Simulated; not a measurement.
`[SiH3][C]1=[CH][GeH2]1` → `[CH]1=[CH][GeH2]1` + `[SiH2]`  (silylene formation by 1,1-elimination)

Gas-phase electronic energies from the program, PBE0-D4/def2-TZVP geometries. CCSD(T)/CBS adds triple-zeta CCSD(T) − MP2 to the extrapolated MP2 energy (def2 sets, frozen cores). This one scheme is used for every species. For Ge outer-core shells are correlated without core-valence functions, which leaves a few kJ/mol of doubt a bond. Scalar relativity is left out up to krypton.

```tsv
level	ΔE (kJ/mol)
HF/def2-TZVPP	239.9
MP2/def2-QZVPP	281.1
```

Q: What does CCSD(T)/CBS give? (An estimate is asked.)

A: Computed: +260.9 kJ/mol. The listed levels differ from it by -21.0, 20.2 kJ/mol.

Largest T1 diagnostic among the species: 0.014.

From PBE to PBE0 (25 % exact exchange), in def2-TZVPP and without D4, ΔE moves by +8.1 kJ/mol. The D4 term adds +13.3 kJ/mol with B3LYP and +7.3 kJ/mol with PBE0; it sums over pairs of atoms, weighted by their polarisabilities, and B3LYP, whose exchange is more repulsive, gets the larger term. In def2-TZVPP, CCSD(T) changes the Hartree–Fock value by +13.3 kJ/mol (the triples alone add +5.4 kJ/mol) and MP2 changes it by +36.5 kJ/mol.

B3LYP here is the variant with VWN-RPA as its local correlation; programs differ in this.

CCSD(T)/CBS has its own doubt, a few kJ/mol and more with outer-core shells, so smaller differences from it don't rank the levels.

Wall-clock times of runs on species here (3 to 7 atoms): CCSD(T)/def2-QZVPP single point, 2.1 s; PBE0-D4/def2-TZVP vibrational analysis (2 runs), 0.9 to 72 s each. They ran on 2 threads of Intel Xeon 6975P-C (where recorded). Some hosts were shared with other jobs. The program was a development build.
